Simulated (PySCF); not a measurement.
Compound: C4H7F2OSi (doublet state).
Atom-mapped SMILES: `[F:1][CH2:2][C@@H:3]1[CH2:4][O:5][SiH:6][C@H:7]1[F:8]` (hydrogens: H9, H10 on C2; H11 on C3; H12, H13 on C4; H14 on Si6; H15 on C7)

Structure used (GFN2-xTB), in Å, numbered top down from 1:
```xyz
15
C4H7F2OSi angstrom
F     -2.1735   -1.5330   -0.5639
C     -1.7366   -0.2591   -0.2920
C     -0.2411   -0.1436   -0.5468
C      0.5836   -1.0993    0.3259
O      1.9142   -0.6550    0.4001
Si     2.1765    0.9132   -0.0113
C      0.2896    1.2651   -0.2785
F      0.0272    2.0906   -1.3571
H     -1.9819   -0.0598    0.7573
H     -2.2988    0.4168   -0.9444
H     -0.0453   -0.3752   -1.5996
H      0.1719   -1.1396    1.3412
H      0.5858   -2.1108   -0.0861
H      2.9502    0.9763   -1.2463
H     -0.2262    1.7215    0.5741
```

The hyperfine couplings belong to this conformer and change with its torsions.

Method: UKS B3LYP, pcH-1 on C F H O Si, non-relativistic, mean-field spin-orbit, GIAO (PySCF 2.14.0). Geometry: GFN2-xTB, one conformer, isolated molecule. The geometry wasn't refined by DFT: couplings that depend on bond lengths, twists or pyramidal angles can differ widely from those at the functional's own minimum, by a factor of two or more for some ions and for spin on atoms past the first row. Stability of the SCF solution: not tested.

Where do the isotropic ENDOR lines of C7, C3, C4, C2, F8, F1, H14, H13, H12 and Si6 fall at 1219.3 mT, to first order?

ν± = |νn ± a/2|, one line for each electron-spin manifold; νn = |g_N| × 7.62259 MHz/T × B.

| nuclei | isotope | g_N | νn (MHz) | a_iso (MHz) | lower line (MHz) | upper line (MHz) |
| --- | --- | --- | --- | --- | --- | --- |
| C7 | 13C | 1.4048 | 13.06 | 53.90 | 13.89 | 40.01 |
| C3 | 13C | 1.4048 | 13.06 | 8.61 | 8.75 | 17.36 |
| C4 | 13C | 1.4048 | 13.06 | 8.22 | 8.95 | 17.17 |
| C2 | 13C | 1.4048 | 13.06 | 4.43 | 10.84 | 15.27 |
| F8 | 19F | 5.2577 | 48.87 | 26.40 | 35.66 | 62.07 |
| F1 | 19F | 5.2577 | 48.87 | 10.73 | 43.50 | 54.23 |
| H14 | 1H | 5.5857 | 51.91 | 177.44 | 36.80 | 140.63 |
| H13 | 1H | 5.5857 | 51.91 | 7.38 | 48.22 | 55.61 |
| H12 | 1H | 5.5857 | 51.91 | 3.27 | 50.28 | 53.55 |
| Si6 | 29Si | -1.1106 | 10.32 | -605.94 | 292.65 | 313.29 |

The rows for 13C and 29Si, of low natural abundance, apply to labelled samples.

Which pairs are centred on the nuclear Larmor frequency, and which on half the coupling?

Centred on νn, since |a| < 2νn: C3, C4, C2, F8, F1, H13 and H12. Centred on |a|/2 and split by 2νn: C7, H14 and Si6.

At what field would the lower line of C4 fall to zero frequency?

Where νn = |a|/2, that is B = 4.11 MHz/(1.4048 × 7.62259 MHz/T) = 384 mT, as far as first order holds there.

Couplings of abundant isotopes left out: H15 (-1.3 MHz).

The largest Mulliken spin populations are on Si6 (+0.81) and H14 (+0.08). Si6 is the only atom above +0.15. The angles at Si6 add up to 315.8°, so it is pyramidal.

Time and hardware: the PySCF run behind this (15 atoms in its input) took 78 s (wall time) on one thread of Intel Xeon at 2.6 GHz, with a peak memory of 0.96 GiB. The host was shared with other jobs.
